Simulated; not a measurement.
Po IV, 81 electrons, occupied as [Hg] 6p1 (the NIST ground configuration). All-electron calculation, Dirac Kohn-Sham, LDA (Slater exchange, Perdew-Wang correlation), spin-unpolarised, spherical densities, finite nucleus; open shells are shared between the two j in proportion to 2j + 1; Fermi nuclear charge, rms radius 5.5628 fm. Program: a radial shooting solver on a logarithmic mesh with Libxc functionals.

Normalised radial functions P(r) = r R(r) (large component), r in bohr:

r	5p1/2
0.003103	0.0465
0.004205	0.0656
0.005653	0.0921
0.007662	0.1300
0.0103	0.1790
0.01396	0.2407
0.01892	0.3052
0.02544	0.3496
0.03448	0.3367
0.04635	0.2196
0.06282	-0.0308
0.08446	-0.3335
0.1145	-0.4969
0.1539	-0.2796
0.2086	0.2978
0.2804	0.7119
0.38	0.4034
0.5109	-0.4953
0.6925	-1.2138
0.931	-1.1725
1.262	-0.6510
1.696	-0.2209
2.299	-0.0403
3.091	-0.0037
4.189	-0.0001
5.632	0.0000
7.633	0.0000

5p1/2: eigenvalue -155.56 eV, 3 radial nodes at r = 0.0609, 0.180, 0.439 bohr, <r> = 0.858 bohr, 90 % of the charge inside 1.23 bohr.

Cost: the run behind this took 0.19 s of wall time on one thread (processor not recorded).
